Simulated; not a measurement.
A set of 12 reactions (substitution), with CCSD(T)/CBS values in kJ/mol:

```csv
reaction,ΔE
`CC([SiH3])S` + NH₃ → `CC(N)S` + SiH₄,62.3
`C=C(F)/C(F)=C/F` + HCl → `F/C=C(\F)Cl` + `C=CF`,64.8
`C[Si](N)(N)F` + `[CH3][In]([NH2])[OH]` → `C[O][In]([CH3])[NH2]` + `N[SiH](N)F`,110.4
`CSCc1ccccc1` + `CCO` → `CCOc1ccccc1` + `CSC`,25.1
`C#[C][Al]([OH])[CH2]F` + `CCCO` → `CCCOCF` + `C#[C][AlH][OH]`,7.3
`C[SiH2]N[SiH2]O` + `[OH][Ge][SH]` → `C[S][Ge][OH]` + `O[SiH2]N[SiH3]`,58.6
`C#[C][Ge]([F])([F])[C]#C` + `CC(N)=O` → `C#CNC(C)=O` + `C#[C][GeH]([F])[F]`,85.2
`C[O][Al]([CH3])[NH2]` + `OC[SiH2]F` → `COC[SiH2]F` + `C[O][AlH][NH2]`,90.3
`CCC(C)C(=O)OC` + `C#CO` → `C#COC(=O)OC` + `CCCC`,24.5
`C=CCC=C` + `C=CCS` → `C=CCSC=C` + `C=CC`,-7.2
`C[Si]1(C)CO1` + `O=CN[SiH3]` → `CN([SiH3])C=O` + `C[SiH]1CO1`,81.6
`CC([SiH3])S` + `[OH][SnH]([OH])[Cl]` → `C[O][SnH]([OH])[Cl]` + `[SiH3]CS`,61.2
```

Computed with an electronic-structure code on PBE0-D4/def2-TZVP structures; ΔE is electronic, products minus reactants. CCSD(T)/CBS is the MP2 limit (def2-TZVPP, def2-QZVPP) plus CCSD(T) − MP2 in def2-TZVPP, frozen cores. This one scheme is used for every species. Double bonds are as drawn, so ΔE can hold a change between cis and trans. DFT in def2-TZVPP. B3LYP here is the variant with VWN-RPA as its local correlation; programs differ in this. Elements past krypton have def2 core potentials. For Ge, In, Sn outer-core shells are correlated without core-valence functions, which leaves a few kJ/mol of doubt a bond. Scalar relativity is left out up to krypton. One conformer a species, not always the lowest.

(1) Give the mean, mean absolute and largest difference (level minus CCSD(T)/CBS, kJ/mol) for: PBE-D4, ωB97M-V, B2PLYP, PBE, r2SCAN, PBE0, B3LYP, HF/def2-TZVPP, CCSD/def2-TZVPP, CCSD(T)/def2-TZVPP, MP2/def2-QZVPP, SCS-MP2/def2-QZVPP, MP2/CBS(def2), CCSD/CBS(def2). (Best estimate.)

The largest T1 diagnostic in the set is 0.015, for `O=CN[SiH3]` (customary mark 0.02).

CCSD(T)/CBS is a level of theory with its own doubt, and the functionals carry their triple-zeta basis error, so these figures describe this set and don't rank the functionals.

## Answers

(1) The calculation gave: 
```json
{"level": "PBE-D4", "mean": "-5.9", "mean absolute": "6.0", "largest": "-21.0"}
{"level": "ωB97M-V", "mean": "-1.9", "mean absolute": "3.0", "largest": "-7.2"}
{"level": "B2PLYP", "mean": "-4.7", "mean absolute": "4.7", "largest": "-11.6"}
{"level": "PBE", "mean": "-7.4", "mean absolute": "7.5", "largest": "-21.4"}
{"level": "r2SCAN", "mean": "-4.5", "mean absolute": "5.4", "largest": "-15.1"}
{"level": "PBE0", "mean": "-5.0", "mean absolute": "5.1", "largest": "-16.4"}
{"level": "B3LYP", "mean": "-8.0", "mean absolute": "8.0", "largest": "-18.0"}
{"level": "HF/def2-TZVPP", "mean": "-8.6", "mean absolute": "11.0", "largest": "-22.4"}
{"level": "CCSD/def2-TZVPP", "mean": "-1.4", "mean absolute": "3.7", "largest": "5.4"}
{"level": "CCSD(T)/def2-TZVPP", "mean": "-1.4", "mean absolute": "2.8", "largest": "-5.4"}
{"level": "MP2/def2-QZVPP", "mean": "2.2", "mean absolute": "3.0", "largest": "7.4"}
{"level": "SCS-MP2/def2-QZVPP", "mean": "-1.2", "mean absolute": "2.1", "largest": "-3.9"}
{"level": "MP2/CBS(def2)", "mean": "2.9", "mean absolute": "3.9", "largest": "8.4"}
{"level": "CCSD/CBS(def2)", "mean": "0.0", "mean absolute": "1.2", "largest": "3.4"}
```

Wall-clock times of runs on species here (2 to 20 atoms): PBE-D4/def2-TZVPP single point (47 runs), 0.25 to 7 s each on 2 to 4 threads, plus one NVIDIA H100 GPU for 5 of the runs; B97M-V/def2-TZVPP single point (42 runs), 0.7 to 17 s each on 2 to 4 threads, plus one NVIDIA H100 GPU for 4 of the runs; wB97M-V/def2-TZVPP single point (47 runs), 0.8 to 21 s each on 2 to 4 threads, plus one NVIDIA H100 GPU for 5 of the runs; MP2/def2-QZVPP single point (41 runs), 3.5 to 46 s each on 2 to 4 threads, plus one NVIDIA H100 GPU for 7 of the runs; PBE0-D4/def2-TZVP relaxation (47 runs), 0.65 to 83 s each on 2 to 4 threads, plus one NVIDIA H100 GPU for 7 of the runs; PBE0-D4/def2-TZVP vibrational analysis (38 runs), 1.5 s to 5.2 min each on 2 to 4 threads, plus one NVIDIA H100 GPU for one of the runs. They ran on various AMD EPYC, Arm Neoverse and Intel Xeon processors (where recorded). Some hosts and some GPUs were shared with other jobs. The program was a development build.
